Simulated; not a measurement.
`C[Si](C)(N)Cl` + H₂S → `C[Si](C)(N)S` + HCl  (ligand exchange at the Si–Cl bond)

Computed with an electronic-structure code on PBE0-D4/def2-TZVP structures; ΔE is electronic, products minus reactants. CCSD(T)/CBS is the MP2 limit (def2-TZVPP, def2-QZVPP) plus CCSD(T) − MP2 in def2-TZVPP, frozen cores. This one scheme is used for every species. DFT in def2-TZVPP. B3LYP here is the variant with VWN-RPA as its local correlation; programs differ in this. One conformer a species, not always the lowest.

`C[Si](C)(N)Cl`:

```xyz
13

C    -1.287    1.047   -0.453
Si    0.317    0.196   -0.065
C     0.351   -1.609   -0.495
N     0.649    0.375    1.603
Cl    1.761    1.106   -1.273
H    -2.109    0.586    0.100
H    -1.506    0.987   -1.521
H    -1.241    2.106   -0.183
H    -0.423   -2.149    0.055
H     1.320   -2.050   -0.248
H     0.185   -1.753   -1.565
H     1.425   -0.125    2.010
H     0.556    1.282    2.032
```

H₂S:

Cartesian coordinates in Å:
```
S 0.236 -0.032 0.572
H 0.696 0.435 -0.598
H -0.932 -0.403 0.026
```

`C[Si](C)(N)S`:

Cartesian coordinates in Å:
```
C -0.381 -1.268 -1.096
Si 0.263 -0.010 0.118
C -1.034 1.239 0.591
N 1.590 0.814 -0.595
S 0.958 -1.028 1.899
H -0.758 -0.775 -1.995
H -1.193 -1.852 -0.657
H 0.407 -1.967 -1.386
H -1.417 1.750 -0.296
H -0.623 1.988 1.273
H -1.873 0.757 1.099
H 2.321 0.283 -1.040
H 1.973 1.627 -0.138
H -0.235 -1.557 2.223
```

HCl:

Cartesian coordinates in Å:
```
Cl 0.457 -0.125 0.430
H -0.457 0.125 -0.430
```

(1) Is it downhill or uphill in electronic energy at CCSD(T)/CBS, and by how much? (Best estimate.)

(2) What do these levels give: PBE-D4, ωB97X-V, ωB97M-V, B2PLYP, PBE, r2SCAN, B3LYP, HF/def2-TZVPP, CCSD/def2-TZVPP, HF/def2-QZVPP, MP2/def2-QZVPP, CCSD/CBS(def2)? (An estimate is asked.)

Largest T1 diagnostic among the species: 0.010.

Answers

(1) Computed: Uphill: ΔE = +50.3 kJ/mol.

(2) The program gave: PBE-D4 46.7, ωB97X-V 53.1, ωB97M-V 53.7, B2PLYP 53.8, PBE 48.8, r2SCAN 52.3, B3LYP 55.2, HF/def2-TZVPP 61.5, CCSD/def2-TZVPP 51.6, HF/def2-QZVPP 61.7, MP2/def2-QZVPP 50.5, CCSD/CBS(def2) 52.1 kJ/mol.

The D4 term adds −3.4 kJ/mol with B3LYP and −2.0 kJ/mol with PBE0; it sums over pairs of atoms, weighted by their polarisabilities, and B3LYP, whose exchange is more repulsive, gets the larger term. In def2-TZVPP, CCSD(T) changes the Hartree–Fock value by −11.7 kJ/mol (the triples alone add −1.8 kJ/mol) and MP2 changes it by −11.4 kJ/mol.

Wall times of runs on species here (2 to 14 atoms): B97M-V/def2-TZVPP single point (3 runs), 0.55 to 13 s each on 2 to 4 threads; PBE0-D4/def2-TZVPP single point (4 runs), 0.2 to 4.9 s each on 2 to 4 threads; CCSD(T)/def2-QZVPP single point (2 runs), 0.95 to 8 s each on 2 threads; wB97X-V/def2-TZVPP single point (4 runs), 0.45 to 12 s each on 2 to 4 threads; PBE0-D4/def2-TZVP relaxation (4 runs), 0.6 s to 2.1 min each on 2 to 4 threads; CCSD(T)/def2-TZVPP single point (4 runs), 0.25 s to 15 min each on 2 to 4 threads. The processor was Arm Neoverse V1 (where recorded). Some hosts were shared, so the times are rough. The program was a development build.
